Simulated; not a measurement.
These are PBE-D3(BJ)/def2-SVP in values and carry that method's errors. No frequencies were computed at this level.

Input:
```yaml
crystal:
  periodic: [false, false, false]
  atoms:
    - { symbol: P, position_ang: [-0.303102, 0.726539, 0.328281] }
    - { symbol: Si, position_ang: [-1.589479, -0.72406, 1.583399] }
    - { symbol: Si, position_ang: [-1.490837, 1.594702, -1.484124] }
    - { symbol: Si, position_ang: [1.503808, -2.505989, -1.583046] }
    - { symbol: Si, position_ang: [1.52668, 1.625079, 1.474376] }
    - { symbol: Si, position_ang: [-2.74271, -2.105802, 0.07009] }
    - { symbol: Si, position_ang: [-1.574919, 0.064418, -3.244023] }
    - { symbol: Si, position_ang: [-3.028766, 0.509373, 2.977431] }
    - { symbol: Si, position_ang: [-3.64565, 2.123508, -0.68727] }
    - { symbol: Si, position_ang: [0.291724, -3.789545, -3.092415] }
    - { symbol: Si, position_ang: [-0.163526, -1.995164, 2.945538] }
    - { symbol: Si, position_ang: [-0.478562, 3.587314, -2.18133] }
    - { symbol: Si, position_ang: [0.622224, 2.452626, 3.485848] }
    - { symbol: Si, position_ang: [2.742865, -3.802429, -0.113847] }
    - { symbol: Si, position_ang: [2.413545, -0.545715, -2.352658] }
    - { symbol: Si, position_ang: [3.179383, 0.015695, 1.843766] }
    - { symbol: Si, position_ang: [2.548729, 3.277702, 0.168863] }
    - { symbol: H, position_ang: [-1.975564, -3.01442, -0.802183] }
    - { symbol: H, position_ang: [-3.768517, -1.510701, -0.811963] }
    - { symbol: H, position_ang: [-3.438032, -2.906629, 1.087999] }
    - { symbol: H, position_ang: [-0.35685, -0.314505, -3.972355] }
    - { symbol: H, position_ang: [-2.35092, 0.982794, -4.094439] }
    - { symbol: H, position_ang: [-2.349436, -1.179437, -3.094213] }
    - { symbol: H, position_ang: [-2.461877, 1.313577, 4.076804] }
    - { symbol: H, position_ang: [-4.093814, 1.367491, 2.426879] }
    - { symbol: H, position_ang: [-3.666735, -0.671649, 3.573609] }
    - { symbol: H, position_ang: [-3.795195, 3.184646, 0.325511] }
    - { symbol: H, position_ang: [-4.176068, 2.64137, -1.95445] }
    - { symbol: H, position_ang: [-4.549498, 1.055006, -0.214076] }
    - { symbol: H, position_ang: [1.09202, -4.386893, -4.169654] }
    - { symbol: H, position_ang: [-0.8015, -3.088713, -3.784964] }
    - { symbol: H, position_ang: [-0.330606, -4.929931, -2.405557] }
    - { symbol: H, position_ang: [0.577115, -1.318343, 4.030277] }
    - { symbol: H, position_ang: [0.804002, -2.931116, 2.349935] }
    - { symbol: H, position_ang: [-1.241736, -2.777432, 3.568177] }
    - { symbol: H, position_ang: [-0.557021, 4.762315, -1.29272] }
    - { symbol: H, position_ang: [0.896076, 3.614956, -2.709399] }
    - { symbol: H, position_ang: [-1.405982, 3.816525, -3.299492] }
    - { symbol: H, position_ang: [1.837541, 3.085427, 4.012704] }
    - { symbol: H, position_ang: [-0.451127, 3.462377, 3.460479] }
    - { symbol: H, position_ang: [0.162049, 1.466493, 4.486094] }
    - { symbol: H, position_ang: [3.325947, -3.076358, 1.026913] }
    - { symbol: H, position_ang: [3.88008, -4.514468, -0.713767] }
    - { symbol: H, position_ang: [1.90073, -4.857213, 0.471283] }
    - { symbol: H, position_ang: [3.796021, -0.312035, -1.904586] }
    - { symbol: H, position_ang: [2.436267, -0.428862, -3.819002] }
    - { symbol: H, position_ang: [1.647427, 0.619292, -1.923762] }
    - { symbol: H, position_ang: [4.034457, 0.965735, 2.573864] }
    - { symbol: H, position_ang: [3.951498, -0.494258, 0.702655] }
    - { symbol: H, position_ang: [2.956165, -1.148042, 2.717026] }
    - { symbol: H, position_ang: [3.606034, 3.554035, 1.153776] }
    - { symbol: H, position_ang: [3.198859, 2.912727, -1.100173] }
    - { symbol: H, position_ang: [1.856784, 4.547986, -0.116109] }
basis:
  gaussian: { orbitals: def2-svp }
hamiltonian:
  xc: pbe
  dispersion: d3bj
relax:
  max_steps: 150
  f_tol: 0.02
scf:
  lower_state_search: light
magnetization:
  spin_polarized: true
  initial_magnetization: 1
```

Output:

```
[...]
these checks for a lower state are left out or cut short: starts, cluster_reference, orbital_swaps, neighbouring_geometries, increment
5431 factors; their error is unknown
mean field -135802.44462961 eV, -4990.6477899351 hartree, gradient 2.4e-5 eV, S^2 0.753479; 0 other end points of the search recorded, 0 dependent functions left out
reference -135802.44471629 eV, -4990.6477931206 hartree; 138, 137 occupied and 348, 349 virtual orbitals, 5431 factors
relax step  32: F+E_penalty+E_count = -135805.34930841 eV  Δ(F+E_penalty+E_count) = -3.311e-3 eV  max|allowed force component| = 5.459e-2 eV/Å  Δτ_max = 0.0955 Å  (36 SCF iters, accepted)
these checks for a lower state are left out or cut short: starts, cluster_reference, orbital_swaps, neighbouring_geometries, increment
5431 factors; their error is unknown
mean field evaluation 256: about -135802.4437 eV, gradient 2.6e-5 eV
mean field -135802.44370299 eV, -4990.6477558825 hartree, gradient 2.6e-5 eV, S^2 0.753495; 0 other end points of the search recorded, 0 dependent functions left out
reference -135802.44378965 eV, -4990.6477590670 hartree; 138, 137 occupied and 348, 349 virtual orbitals, 5431 factors
relax step  33: F+E_penalty+E_count = -135805.35114086 eV  Δ(F+E_penalty+E_count) = -1.832e-3 eV  max|allowed force component| = 9.411e-2 eV/Å  Δτ_max = 0.0976 Å  (36 SCF iters, accepted)
these checks for a lower state are left out or cut short: starts, cluster_reference, orbital_swaps, neighbouring_geometries, increment
5431 factors; their error is unknown
mean field -135802.44315148 eV, -4990.6477356147 hartree, gradient 1.4e-5 eV, S^2 0.753497; 0 other end points of the search recorded, 0 dependent functions left out
reference -135802.44323811 eV, -4990.6477387984 hartree; 138, 137 occupied and 348, 349 virtual orbitals, 5431 factors
relax step  34: F+E_penalty+E_count = -135805.35190053 eV  Δ(F+E_penalty+E_count) = -7.597e-4 eV  max|allowed force component| = 1.537e-1 eV/Å  Δτ_max = 0.1015 Å  (37 SCF iters, accepted)
these checks for a lower state are left out or cut short: starts, cluster_reference, orbital_swaps, neighbouring_geometries, increment
5431 factors; their error is unknown
mean field -135802.44574983 eV, -4990.6478311022 hartree, gradient 1.3e-5 eV, S^2 0.753495; 0 other end points of the search recorded, 0 dependent functions left out
reference -135802.44583646 eV, -4990.6478342858 hartree; 138, 137 occupied and 348, 349 virtual orbitals, 5431 factors
relax step  35: F+E_penalty+E_count = -135805.35391867 eV  Δ(F+E_penalty+E_count) = -2.018e-3 eV  max|allowed force component| = 1.251e-1 eV/Å  Δτ_max = 0.0293 Å  (32 SCF iters, accepted)
these checks for a lower state are left out or cut short: starts, cluster_reference, orbital_swaps, neighbouring_geometries, increment
5431 factors; their error is unknown
mean field -135802.44713293 eV, -4990.6478819303 hartree, gradient 2.3e-5 eV, S^2 0.753503; 0 other end points of the search recorded, 0 dependent functions left out
reference -135802.44721951 eV, -4990.6478851121 hartree; 138, 137 occupied and 348, 349 virtual orbitals, 5431 factors
relax step  36: F+E_penalty+E_count = -135805.35622303 eV  Δ(F+E_penalty+E_count) = -2.304e-3 eV  max|allowed force component| = 6.557e-2 eV/Å  Δτ_max = 0.0451 Å  (36 SCF iters, accepted)
these checks for a lower state are left out or cut short: starts, cluster_reference, orbital_swaps, neighbouring_geometries, increment
5431 factors; their error is unknown
mean field -135802.44704746 eV, -4990.6478787896 hartree, gradient 1.7e-5 eV, S^2 0.753506; 0 other end points of the search recorded, 0 dependent functions left out
reference -135802.44713394 eV, -4990.6478819674 hartree; 138, 137 occupied and 348, 349 virtual orbitals, 5431 factors
relax step  37: F+E_penalty+E_count = -135805.35936480 eV  Δ(F+E_penalty+E_count) = -3.142e-3 eV  max|allowed force component| = 3.258e-2 eV/Å  Δτ_max = 0.0924 Å  (38 SCF iters, accepted)
these checks for a lower state are left out or cut short: starts, cluster_reference, orbital_swaps, neighbouring_geometries, increment
5431 factors; their error is unknown
mean field evaluation 288: about -135802.4406 eV, gradient 1.4e-3 eV
mean field -135802.44058196 eV, -4990.6476411868 hartree, gradient 1.2e-5 eV, S^2 0.753489; 0 other end points of the search recorded, 0 dependent functions left out
reference -135802.44066833 eV, -4990.6476443608 hartree; 138, 137 occupied and 348, 349 virtual orbitals, 5431 factors
relax step  38: F+E_penalty+E_count = -135805.36296371 eV  Δ(F+E_penalty+E_count) = -3.599e-3 eV  max|allowed force component| = 7.783e-2 eV/Å  Δτ_max = 0.1991 Å  (37 SCF iters, accepted)
these checks for a lower state are left out or cut short: starts, cluster_reference, orbital_swaps, neighbouring_geometries, increment
5431 factors; their error is unknown
mean field -135802.44151368 eV, -4990.6476754269 hartree, gradient 2.4e-5 eV, S^2 0.753492; 0 other end points of the search recorded, 0 dependent functions left out
reference -135802.44160003 eV, -4990.6476786001 hartree; 138, 137 occupied and 348, 349 virtual orbitals, 5431 factors
relax step  39: F+E_penalty+E_count = -135805.36452284 eV  Δ(F+E_penalty+E_count) = -1.559e-3 eV  max|allowed force component| = 4.315e-2 eV/Å  Δτ_max = 0.0412 Å  (36 SCF iters, accepted)
these checks for a lower state are left out or cut short: starts, cluster_reference, orbital_swaps, neighbouring_geometries, increment
5431 factors; their error is unknown
mean field -135802.44407200 eV, -4990.6477694433 hartree, gradient 1.8e-5 eV, S^2 0.753497; 0 other end points of the search recorded, 0 dependent functions left out
reference -135802.44415834 eV, -4990.6477726161 hartree; 138, 137 occupied and 348, 349 virtual orbitals, 5431 factors
relax step  40: F+E_penalty+E_count = -135805.36610594 eV  Δ(F+E_penalty+E_count) = -1.583e-3 eV  max|allowed force component| = 3.659e-2 eV/Å  Δτ_max = 0.0345 Å  (37 SCF iters, accepted)
these checks for a lower state are left out or cut short: starts, cluster_reference, orbital_swaps, neighbouring_geometries, increment
5431 factors; their error is unknown
mean field -135802.44244010 eV, -4990.6477094720 hartree, gradient 1.3e-5 eV, S^2 0.753480; 0 other end points of the search recorded, 0 dependent functions left out
reference -135802.44252639 eV, -4990.6477126430 hartree; 138, 137 occupied and 348, 349 virtual orbitals, 5431 factors
relax step  41: F+E_penalty+E_count = -135805.36700694 eV  Δ(F+E_penalty+E_count) = -9.010e-4 eV  max|allowed force component| = 2.629e-2 eV/Å  Δτ_max = 0.0689 Å  (37 SCF iters, accepted)
these checks for a lower state are left out or cut short: starts, cluster_reference, orbital_swaps, neighbouring_geometries, increment
5431 factors; their error is unknown
mean field -135802.44235979 eV, -4990.6477065208 hartree, gradient 1.4e-5 eV, S^2 0.753480; 0 other end points of the search recorded, 0 dependent functions left out
reference -135802.44244608 eV, -4990.6477096920 hartree; 138, 137 occupied and 348, 349 virtual orbitals, 5431 factors
relax step  42: F+E_penalty+E_count = -135805.36741864 eV  Δ(F+E_penalty+E_count) = -4.117e-4 eV  max|allowed force component| = 3.243e-2 eV/Å  Δτ_max = 0.0377 Å  (36 SCF iters, accepted)
these checks for a lower state are left out or cut short: starts, cluster_reference, orbital_swaps, neighbouring_geometries, increment
5431 factors; their error is unknown
mean field evaluation 320: about -135802.4435 eV, gradient 4.5e-1 eV
mean field -135802.44463049 eV, -4990.6477899673 hartree, gradient 1.1e-5 eV, S^2 0.753491; 0 other end points of the search recorded, 0 dependent functions left out
reference -135802.44471681 eV, -4990.6477931397 hartree; 138, 137 occupied and 348, 349 virtual orbitals, 5431 factors
relax step  43: F+E_penalty+E_count = -135805.36786626 eV  Δ(F+E_penalty+E_count) = -4.476e-4 eV  max|allowed force component| = 1.778e-2 eV/Å  Δτ_max = 0.0154 Å  (34 SCF iters, accepted)
5431 factors; their error is unknown
mean field evaluation 352: about -135802.1697 eV, gradient 5.0e0 eV
mean field -135802.44463049 eV, -4990.6477899673 hartree, gradient 1.1e-5 eV, S^2 0.753491; 2 other end points of the search recorded, 0 dependent functions left out
reference -135802.44471681 eV, -4990.6477931397 hartree; 138, 137 occupied and 348, 349 virtual orbitals, 5431 factors
Total energy: -135805.36795259 eV, -4990.7552200731 hartree
Atom 0 at     0.209576     0.072051     0.034537 Å, force     0.006110     0.010484     0.006185 eV/Å
Atom 1 at    -1.148740    -0.994722     1.536266 Å, force    -0.001424    -0.005295     0.000895 eV/Å
Atom 2 at    -1.263203     1.256952    -1.273569 Å, force     0.003332    -0.004958     0.010585 eV/Å
Atom 3 at     0.782711    -1.858109    -1.610011 Å, force    -0.001671    -0.006377    -0.006839 eV/Å
Atom 4 at     1.428022     1.599145     1.331939 Å, force    -0.004671    -0.007145    -0.007805 eV/Å
Atom 5 at    -2.369743    -2.556418     0.263439 Å, force     0.005078     0.002664    -0.005008 eV/Å
Atom 6 at    -1.521431     0.267673    -3.398734 Å, force    -0.001813     0.004427     0.000989 eV/Å
Atom 7 at    -2.617594     0.352482     2.814670 Å, force    -0.011817     0.004667     0.008973 eV/Å
Atom 8 at    -3.503836     1.503874    -0.564563 Å, force    -0.001753    -0.004733    -0.006508 eV/Å
Atom 9 at    -0.201149    -3.333322    -3.203868 Å, force    -0.013105     0.003806    -0.004370 eV/Å
Atom 10 at    -0.038890    -2.170142     3.252715 Å, force    -0.001638     0.001113    -0.000694 eV/Å
Atom 11 at    -0.566010     3.470995    -1.634880 Å, force    -0.000916    -0.008811    -0.009138 eV/Å
Atom 12 at     0.375769     2.897634     2.988949 Å, force    -0.012875    -0.008069     0.010194 eV/Å
Atom 13 at     2.052856    -3.283843    -0.241536 Å, force    -0.004530     0.001554     0.002847 eV/Å
Atom 14 at     2.420039    -0.539536    -2.673798 Å, force     0.005517     0.001679    -0.002738 eV/Å
Atom 15 at     3.133558     0.295743     2.311155 Å, force     0.002969     0.003454     0.001718 eV/Å
Atom 16 at     2.796931     3.049010     0.062445 Å, force     0.006612    -0.005749    -0.004500 eV/Å
Atom 17 at    -1.527860    -3.758818    -0.063449 Å, force     0.000176    -0.001353    -0.000389 eV/Å
Atom 18 at    -2.893168    -1.938258    -1.003358 Å, force    -0.000002    -0.000070    -0.000065 eV/Å
Atom 19 at    -3.538600    -3.002074     1.106142 Å, force    -0.002056     0.000767     0.001640 eV/Å
Atom 20 at    -0.234163     0.063582    -4.145975 Å, force     0.000607     0.000612     0.001473 eV/Å
Atom 21 at    -2.359902     1.257505    -4.171502 Å, force    -0.001935     0.000448    -0.002058 eV/Å
Atom 22 at    -2.285624    -1.025358    -3.320953 Å, force     0.001161     0.000312     0.001882 eV/Å
Atom 23 at    -2.153751     0.327998     4.247918 Å, force    -0.003018     0.002145    -0.009305 eV/Å
Atom 24 at    -2.659674     1.780585     2.345881 Å, force     0.000925    -0.008258     0.003507 eV/Å
Atom 25 at    -4.006202    -0.229396     2.758084 Å, force     0.017776     0.006830     0.000321 eV/Å
Atom 26 at    -3.700912     2.759224     0.239822 Å, force     0.001571    -0.000322    -0.001850 eV/Å
Atom 27 at    -4.310415     1.618883    -1.832949 Å, force    -0.003621    -0.000623     0.000196 eV/Å
Atom 28 at    -4.020637     0.325064     0.214885 Å, force     0.001055     0.001834    -0.001140 eV/Å
Atom 29 at     0.539563    -4.650849    -3.201042 Å, force     0.000338     0.004566     0.001984 eV/Å
Atom 30 at    -0.126847    -2.752704    -4.592988 Å, force    -0.002381    -0.002953     0.010594 eV/Å
Atom 31 at    -1.645634    -3.626585    -2.892320 Å, force     0.017436     0.003950    -0.002304 eV/Å
Atom 32 at     0.471271    -1.214657     4.295657 Å, force     0.000596     0.000905     0.001081 eV/Å
Atom 33 at     1.059042    -3.084974     2.798040 Å, force     0.000242    -0.000389     0.000310 eV/Å
Atom 34 at    -1.139529    -2.994704     3.874605 Å, force    -0.000046     0.001019    -0.000947 eV/Å
Atom 35 at    -0.525948     4.255717    -0.352699 Å, force    -0.000276     0.000502     0.008207 eV/Å
Atom 36 at     0.770175     3.534743    -2.319979 Å, force     0.003279     0.002204    -0.001372 eV/Å
Atom 37 at    -1.603992     4.081493    -2.541148 Å, force    -0.004908     0.005406    -0.002735 eV/Å
Atom 38 at     1.393274     3.817792     3.618031 Å, force    -0.001726    -0.004602    -0.005179 eV/Å
Atom 39 at    -0.724403     3.730644     2.388486 Å, force     0.007542    -0.003785     0.002779 eV/Å
Atom 40 at    -0.201360     2.016514     4.064608 Å, force     0.001940     0.009597    -0.003988 eV/Å
Atom 41 at     2.783667    -2.507613     0.822481 Å, force     0.000224     0.000111     0.001971 eV/Å
Atom 42 at     3.079959    -3.997937    -1.084498 Å, force     0.003233    -0.001188    -0.001659 eV/Å
Atom 43 at     1.199388    -4.329620     0.428507 Å, force    -0.001145    -0.000697    -0.000148 eV/Å
Atom 44 at     3.649192    -0.440230    -1.803751 Å, force    -0.005717    -0.000877    -0.002533 eV/Å
Atom 45 at     2.822771    -1.112610    -4.008695 Å, force     0.000012     0.002917     0.002378 eV/Å
Atom 46 at     1.914880     0.864978    -2.895472 Å, force     0.000804    -0.005367     0.003244 eV/Å
Atom 47 at     3.827604     1.163314     3.329730 Å, force     0.001177    -0.002794    -0.001530 eV/Å
Atom 48 at     4.124380    -0.082750     1.242742 Å, force    -0.003363     0.000502     0.001286 eV/Å
Atom 49 at     2.650501    -0.953078     2.991337 Å, force    -0.000415     0.003127    -0.001229 eV/Å
Atom 50 at     4.075685     3.183146     0.851902 Å, force    -0.002268     0.000340    -0.002480 eV/Å
Atom 51 at     3.124660     2.470148    -1.284768 Å, force     0.000130     0.004140     0.001185 eV/Å
Atom 52 at     2.203746     4.421415    -0.098466 Å, force    -0.000752    -0.001665     0.002091 eV/Å
Dipole moment:    -0.228743     0.297389     0.235749 e Å
```

Cost: very roughly 90 core-minutes.
